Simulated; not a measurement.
# Group exchange: C4H6F2 + CH6AlN → C3H4F2 + C2H8AlN

Species: C4H6F2 `C/C=C(\F)CF`, singlet; CH6AlN `C[NH][AlH2]`, singlet; C3H4F2 `C=C(F)CF`, singlet; C2H8AlN `C[N](C)[AlH2]`, singlet. The partners trade CH3 for H: C–CH3 and N–H bonds give way to C–H and N–CH3.

Shapes, held fixed at every level: PBE0-D4/def2-TZVP. Flexible molecules stand in one conformer, not always the lowest. Programs: an electronic-structure code. The zero-point and thermal change to 298 K, harmonic and unscaled (PBE0-D4/def2-TZVP), is -1.9 kJ/mol.

| level | kind | ΔH(298 K) (kJ/mol) | less CCSD(T)/CBS estimate |
| --- | --- | --- | --- |
| HF/def2-SVP | Hartree–Fock | +36.2 | +0.8 |
| HF/def2-TZVPP | Hartree–Fock | +37.9 | +2.5 |
| SPW92/def2-TZVPP | LDA | +32.9 | -2.5 |
| MP2/def2-SVP | perturbation theory | +34.9 | -0.5 |
| MP2/def2-TZVPP | perturbation theory | +34.6 | -0.8 |
| CCSD/def2-TZVPP | coupled cluster or CI | +34.7 | -0.7 |
| CCSD(T)/CBS estimate | coupled cluster or CI | +35.4 | 0.0 |

The highest level, CCSD(T)/CBS estimate, gives ΔH(298 K) = +35.4 kJ/mol; the levels span +32.9 to +37.9. The column of differences is taken from that level and isn't an error. No measured value is set beside it here. The CBS estimate extrapolates MP2 from def2-TZVPP and def2-QZVPP and adds CCSD(T) − MP2 in the triple-zeta set, cores frozen.

Timing: 16 of the runs behind this (inputs of 9 to 12 atoms) needed 1.1 s to 8.4 min of wall time each (median 12 s), on 2 to 4 threads (processor not recorded), plus one NVIDIA H100 GPU for one of the runs. Some GPUs were shared, so the times are rough. The program was a development build.
